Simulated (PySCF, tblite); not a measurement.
Isomers of C7H10OSi. Calculated harmonic vibrations of the isolated species, GFN2-xTB (tblite), most abundant isotopes, no scaling. This tight-binding method is rough: wavenumbers can miss measured ones by several per cent, in bad cases by 10 to 20. Modes of hydrogen on silicon can be 10 to 20 % off. One conformer each.

Electronic energies: PBE0/pcSseg-1 single points on the GFN2-xTB geometries (PySCF, gas phase).

| SMILES | electronic energy, lowest = 0 (kJ/mol) |
| --- | --- |
| CC#C[C@@H]1C[C@]1([SiH3])C=O | 165.7 |
| C=COC1=CC(=C)[Si@H]1C | 124.2 |
| C1=C[Si]2(C=C1)CCOC2 | 1.6 |
| C#C[C@](C=C)(C=O)C[SiH3] | 228.2 |
| C#C[C@@H]1C[C@H](C=O)C[SiH2]1 | 107.1 |
| C=C([SiH2]C)c1ccoc1 | 0.0 |
| C=COC1=CC(=C)[SiH2]C1 | 68.9 |

**Question.** How do GFN2-xTB zero-point energies change the relative energies?

**Answer.** 
| SMILES | ZPE (kJ/mol) | of it from modes above 1550 cm⁻¹ | electronic (kJ/mol) | with ZPE, lowest = 0 (kJ/mol) | lowest mode (cm⁻¹) | rings |
| --- | --- | --- | --- | --- | --- | --- |
| C=C([SiH2]C)c1ccoc1 | 376.9 | 194.2 | 0.0 | 0.0 | 38 | 1 |
| C1=C[Si]2(C=C1)CCOC2 | 396.1 | 189.6 | 1.6 | 20.8 | 68 | 2 |
| C=COC1=CC(=C)[SiH2]C1 | 374.7 | 203.6 | 68.9 | 66.7 | 54 | 1 |
| C#C[C@@H]1C[C@H](C=O)C[SiH2]1 | 377.7 | 195.0 | 107.1 | 107.9 | 43 | 1 |
| C=COC1=CC(=C)[Si@H]1C | 376.2 | 208.8 | 124.2 | 123.5 | 33 | 1 |
| CC#C[C@@H]1C[C@]1([SiH3])C=O | 365.3 | 191.1 | 165.7 | 154.1 | 15 | 1 |
| C#C[C@](C=C)(C=O)C[SiH3] | 362.8 | 203.3 | 228.2 | 214.0 | 55 | 0 |

The zero-point energies span 33.3 kJ/mol, from `C#C[C@](C=C)(C=O)C[SiH3]` to `C1=C[Si]2(C=C1)CCOC2`. The order is unchanged.

**Question.** And how do the electronic energies of GFN2-xTB itself compare?

**Answer.** `C=C([SiH2]C)c1ccoc1` 0.0; `C1=C[Si]2(C=C1)CCOC2` 96.6; `C=COC1=CC(=C)[SiH2]C1` 75.2; `C#C[C@@H]1C[C@H](C=O)C[SiH2]1` 108.4; `C=COC1=CC(=C)[Si@H]1C` 187.2; `CC#C[C@@H]1C[C@]1([SiH3])C=O` 117.2; `C#C[C@](C=C)(C=O)C[SiH3]` 199.6 kJ/mol, lowest = 0. Against the energies above, taken from the same isomer `C=C([SiH2]C)c1ccoc1`, the largest difference is 95.0 kJ/mol.

**Question.** What do entropy and thermal enthalpy add at 298.15 K and 1 bar (rigid rotor, harmonic oscillator, one conformer each)?

**Answer.** 
```json
{"SMILES": "C=C([SiH2]C)c1ccoc1", "point group": "C1", "symmetry number": "1", "S (J/(mol K))": "420.7", "H − H(0) (kJ/mol)": "29.55", "ZPE + H − H(0) − TS (kJ/mol)": "281.0"}
{"SMILES": "C1=C[Si]2(C=C1)CCOC2", "point group": "C1", "symmetry number": "1", "S (J/(mol K))": "389.2", "H − H(0) (kJ/mol)": "26.05", "ZPE + H − H(0) − TS (kJ/mol)": "306.1"}
{"SMILES": "C=COC1=CC(=C)[SiH2]C1", "point group": "C1", "symmetry number": "1", "S (J/(mol K))": "414.3", "H − H(0) (kJ/mol)": "29.34", "ZPE + H − H(0) − TS (kJ/mol)": "280.5"}
{"SMILES": "C#C[C@@H]1C[C@H](C=O)C[SiH2]1", "point group": "C1", "symmetry number": "1", "S (J/(mol K))": "409.1", "H − H(0) (kJ/mol)": "28.99", "ZPE + H − H(0) − TS (kJ/mol)": "284.7"}
{"SMILES": "C=COC1=CC(=C)[Si@H]1C", "point group": "C1", "symmetry number": "1", "S (J/(mol K))": "441.9", "H − H(0) (kJ/mol)": "32.18", "ZPE + H − H(0) − TS (kJ/mol)": "276.7"}
{"SMILES": "C#C[C@](C=C)(C=O)C[SiH3]", "point group": "C1", "symmetry number": "1", "S (J/(mol K))": "433.7", "H − H(0) (kJ/mol)": "32.50", "ZPE + H − H(0) − TS (kJ/mol)": "266.0"}
```

Not tabulated: `CC#C[C@@H]1C[C@]1([SiH3])C=O` (lowest mode only 14 cm⁻¹).

Wall time of the runs with 19 atoms in the input: PBE0/pcSseg-1 NMR shielding in PySCF (7 runs), 34 to 94 s each. They ran on one thread of Arm Neoverse N1 or Arm Neoverse V2. The times give a sense of scale. The hosts were shared, so the times are rough.
